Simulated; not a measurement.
System: ZnF, charge 1, multiplicity 1. SMILES: [Zn+][F]
Geometry from a B3LYP-D3(BJ)/def2-TZVP optimisation:
```
Zn
F 1 1.7248
```
Charge +1, spin multiplicity 1.

Property: vertical triplet-singlet gap (E(triplet) - E(singlet); each state is the SCF solution reached for its spin), in kJ/mol. Frozen core in correlated methods unless marked; unrestricted references for open shells; no spin-orbit coupling. Frozen are the shells of the preceding noble gas and the d and f shells that filled before the atom's block. Non-relativistic. CBS(X,Y): correlation extrapolated as X^-3; Hartree-Fock from the larger set. The bracket is a focal-point correction in the basis named.

| level | program | vertical triplet-singlet gap (kJ/mol) |
|---|---|---|
| HF/def2-TZVPPD | unnamed code | 240.3 |
| HF/def2-QZVPPD | unnamed code | 245.3 |
| r2SCAN/def2-TZVPD | unnamed code | 341.9 |
| B3LYP/def2-TZVPD | unnamed code | 356.4 |
| PBE0/def2-TZVPD | unnamed code | 355.3 |
| CAM-B3LYP/def2-TZVPD | unnamed code | 356.7 |
| B2PLYP/def2-TZVPD | unnamed code | 378.4 |
| MP2/def2-SVPD | unnamed code | 435.2 |
| MP2/def2-QZVPPD | unnamed code | 418.7 |
| MP2/CBS(def2-TZVPPD,def2-QZVPPD) | unnamed code | 419.0 |
| RI-MP2/def2-TZVPPD | unnamed code | 413.5 |
| RI-MP2/def2-QZVPPD | unnamed code | 418.7 |
| SCS-MP2/def2-SVPD | unnamed code | 423.2 |
| CCSD/def2-TZVPPD | unnamed code | 374.3 |
| CCSD/CBS(def2-TZVPPD,def2-QZVPPD) | unnamed code | 376.0 |
| CCSD(T)/def2-SVPD | unnamed code | 405.8 |
| CCSD(T)/def2-TZVPPD | unnamed code | 386.4 |
| CCSD(T)/def2-QZVPPD | unnamed code | 389.6 |
| RI-MP2/CBS(def2-TZVPPD,def2-QZVPPD)+[CCSD(T)-MP2]/def2-SVPD | unnamed code | 389.5 |
| RI-MP2/CBS(def2-TZVPPD,def2-QZVPPD)+[CCSD(T)-MP2]/def2-TZVPPD | unnamed code | 391.8 |
| CCSD(T)/CBS(def2-TZVPPD,def2-QZVPPD) | unnamed code | 388.2 |
